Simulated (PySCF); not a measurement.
C4H6FOSi (doublet state).
Structure used (GFN2-xTB), in Å, numbered top down from 1:
```xyz
13
C4H6FOSi angstrom
O     -3.0091    0.0051   -0.6807
C     -1.8459    0.0140   -0.4099
C     -0.8327    1.1118   -0.1284
C      0.1985    0.0375    0.0500
Si     1.9996    0.0568    0.4309
F      2.4380   -1.4921    0.5106
C     -0.7910   -1.0603   -0.2170
H     -0.6694    1.8036   -0.9582
H     -1.0523    1.7163    0.7551
H      2.8229    0.6229   -0.6331
H      2.3135    0.6076    1.7452
H     -0.9801   -1.7440    0.6142
H     -0.5963   -1.6787   -1.0964
```

The hyperfine couplings belong to this conformer and change with its torsions.

Identity: `[SiH2](F)[C]1CC(C1)=O` [radical].

The calculation used PySCF 2.14.0, UKS B3LYP, pcH-1 on C F H O Si, non-relativistic, mean-field spin-orbit, GIAO. The structure is a single GFN2-xTB conformer in the gas phase; no vibrational or solvent corrections. A GFN2-xTB geometry isn't a minimum of the functional, and hyperfine couplings can be far from their values at a DFT geometry. No stability test was run, so a lower SCF solution isn't excluded.

(1) What is the g tensor, term by term?

(2) What effective moment and Curie constant follow for a powder?

(3) At 34.004 GHz, how far is the centre of the isotropic spectrum from where a free electron (g = 2.002319) resonates?

(4) In a frozen sample, at which fields do the three g values resonate at 9.5, 34, 94 and 263 GHz (hyperfine left aside), and which band first spreads them over more than twice a line width of 1.0 mT?

## Answers

(1) 
```tsv
Δg (ppm)	1	2	3
relativistic mass correction	-126	-126	-126
gauge correction	-5	20	16
orbital Zeeman/spin–orbit	68	551	764
total	-63	444	653
```

So g = 2.00226, 2.00276, 2.00297 and g_iso = 2.00266; the tensor is rhombic: the two nearest values differ by 29 % of g3 − g1. Axes: g3 points within 9° of the C4–Si5 bond.

(2) With the mean of g² = 4.0107 and S(S+1) = 0.75: μ_eff = √(⟨g²⟩S(S+1)) = 1.734 μB and χT = 0.12505·⟨g²⟩·S(S+1) = 0.376 cm³ K/mol (cgs; spin-Hamiltonian part alone).

(3) B = hν/(g μB) with μB/h = 13.99624 MHz/mT gives 1213.35 mT for the free electron and 1213.14 mT at g_iso, 0.21 mT lower.

(4) 
```
band    GHz  B(g3) mT  B(g2) mT  B(g1) mT  spread mT
   X    9.5    338.87    338.91    338.99       0.12
   Q   34.0   1212.81   1212.94   1213.24       0.43
   W   94.0   3353.06   3353.41   3354.26       1.20
   J  263.0   9381.44   9382.41   9384.79       3.35
```

The spread grows in proportion to the frequency. J band is the first where it exceeds 2.0 mT.

The largest Mulliken spin populations are on C4 (+0.98), C7 (-0.09) and C3 (-0.09). No atom but C4 exceeds +0.15. The positive populations add up to 1.21 and the negative ones to -0.21, together 2S = 1. The angles at C4 add up to 360.0°, so it is planar.

The HOMO–LUMO gaps are 5.11 eV among the α and 4.59 eV among the β orbitals.

On one thread, Arm Neoverse V2 (aarch64), shared host, this took 52 s wall (grids of density and orbitals included) and 0.95 GiB of memory at its peak.
